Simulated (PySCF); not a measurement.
Isomers of C7H11NSi, mass 137.066 u with the commonest isotopes. Computed with PBE0/pcSseg-1 in PySCF (dipole) on a GFN2-xTB geometry, gas phase. One conformer each, none proved a minimum here; rigid rotors.

Task: Order these by dipole moment, smallest first.
A. `[H]/[N:6]=[CH:5]/[C:4](=[CH:3]/[C:2]#[CH:1])[SiH:7]([CH3:8])[CH3:9]` with C3–C4–C5–N6 0°, C3–C4–Si7–C8 -61°
B. `[CH3:1][CH2:2][C:3]1=[CH:4][C@H:5]([SiH2:6][C:7]#[N:8])[CH2:9]1` with C1–C2–C3–C4 106°, C4–C5–Si6–C7 -171°
C. `[CH3:1][CH2:2][SiH2:3][C:4]1=[CH:5][C@@H:6]([C:7]#[N:8])[CH2:9]1` with C1–C2–Si3–C4 180°, C2–Si3–C4–C5 -1°
D. `[CH2:1]=[CH:2][CH2:3][c:4]1[cH:5][cH:6][n:7]([SiH3:8])[cH:9]1` with C1–C2–C3–C4 121°, C2–C3–C4–C5 -82°
E. `[CH:1]#[C:2][CH2:3][CH:4]([CH2:5][C:6]#[CH:7])[NH:8][SiH3:9]` with C2–C3–C4–C5 62°, C3–C4–C5–C6 63°, C3–C4–N8–Si9 -158°

Result: E (0.31 D), A (1.42 D), D (1.73 D), C (4.18 D), B (4.43 D).

Task: Order these by rotational constant B, largest first.
A. `[CH3:1][CH2:2][SiH2:3][C:4]1=[CH:5][C@@H:6]([C:7]#[N:8])[CH2:9]1` with C1–C2–Si3–C4 180°, C2–Si3–C4–C5 -1°
B. `[CH:1]#[C:2][CH2:3][CH:4]([CH2:5][C:6]#[CH:7])[NH:8][SiH3:9]` with C2–C3–C4–C5 62°, C3–C4–C5–C6 63°, C3–C4–N8–Si9 -158°
C. `[CH2:1]=[CH:2][CH2:3][c:4]1[cH:5][cH:6][n:7]([SiH3:8])[cH:9]1` with C1–C2–C3–C4 121°, C2–C3–C4–C5 -82°
D. `[H]/[N:6]=[CH:5]/[C:4](=[CH:3]/[C:2]#[CH:1])[SiH:7]([CH3:8])[CH3:9]` with C3–C4–C5–N6 0°, C3–C4–Si7–C8 -61°

Result: D (1091 MHz), B (955.5 MHz), C (626.2 MHz), A (552.8 MHz).

Task: Order these by out-of-plane moment Σ m c² = (Ia + Ib − Ic)/2, largest first.
A. `[H]/[N:6]=[CH:5]/[C:4](=[CH:3]/[C:2]#[CH:1])[SiH:7]([CH3:8])[CH3:9]` with C3–C4–C5–N6 0°, C3–C4–Si7–C8 -61°
B. `[CH:1]#[C:2][CH2:3][CH:4]([CH2:5][C:6]#[CH:7])[NH:8][SiH3:9]` with C2–C3–C4–C5 62°, C3–C4–C5–C6 63°, C3–C4–N8–Si9 -158°
C. `[CH3:1][CH2:2][C:3]1=[CH:4][C@H:5]([SiH2:6][C:7]#[N:8])[CH2:9]1` with C1–C2–C3–C4 106°, C4–C5–Si6–C7 -171°
D. `[CH3:1][CH2:2][SiH2:3][C:4]1=[CH:5][C@@H:6]([C:7]#[N:8])[CH2:9]1` with C1–C2–Si3–C4 180°, C2–Si3–C4–C5 -1°
E. `[CH2:1]=[CH:2][CH2:3][c:4]1[cH:5][cH:6][n:7]([SiH3:8])[cH:9]1` with C1–C2–C3–C4 121°, C2–C3–C4–C5 -82°

Result: A (81.19 u·Å²), C (64.81 u·Å²), B (46.96 u·Å²), D (38.00 u·Å²), E (33.33 u·Å²).

```json
{"SMILES": "C#CCC(CC#C)N[SiH3]", "point group": "C1", "Ia (u·Å²)": "325.98", "Ib (u·Å²)": "528.91", "Ic (u·Å²)": "760.97", "κ": "-0.34", "μa (D)": "0.05", "μb (D)": "0.26", "μc (D)": "0.15"}
{"SMILES": "C=CCc1ccn([SiH3])c1", "point group": "C1", "Ia (u·Å²)": "117.68", "Ib (u·Å²)": "807.02", "Ic (u·Å²)": "858.03", "κ": "-0.98", "μa (D)": "1.66", "μb (D)": "0.47", "μc (D)": "0.11"}
{"SMILES": "CC[SiH2]C1=C[C@@H](C#N)C1", "point group": "C1", "Ia (u·Å²)": "131.34", "Ib (u·Å²)": "914.15", "Ic (u·Å²)": "969.48", "κ": "-0.98", "μa (D)": "3.30", "μb (D)": "1.39", "μc (D)": "2.15"}
{"SMILES": "CCC1=C[C@H]([SiH2]C#N)C1", "point group": "C1", "Ia (u·Å²)": "160.85", "Ib (u·Å²)": "822.09", "Ic (u·Å²)": "853.32", "κ": "-0.98", "μa (D)": "4.04", "μb (D)": "1.64", "μc (D)": "0.79"}
{"SMILES": "[H]/N=C/C(=C/C#C)[SiH](C)C", "point group": "Cs", "Ia (u·Å²)": "330.66", "Ib (u·Å²)": "463.22", "Ic (u·Å²)": "631.49", "κ": "-0.20", "μa (D)": "0.87", "μb (D)": "1.13", "μc (D)": "0.00"}
```

Run times: 5 timed runs behind this (PBE0/pcSseg-1 NMR shielding; inputs of 20 atoms) needed 39 s to 1.7 min of wall time each (median 77 s), on one thread of various Arm Neoverse processors. The hosts were shared with other jobs, which can slow a run.
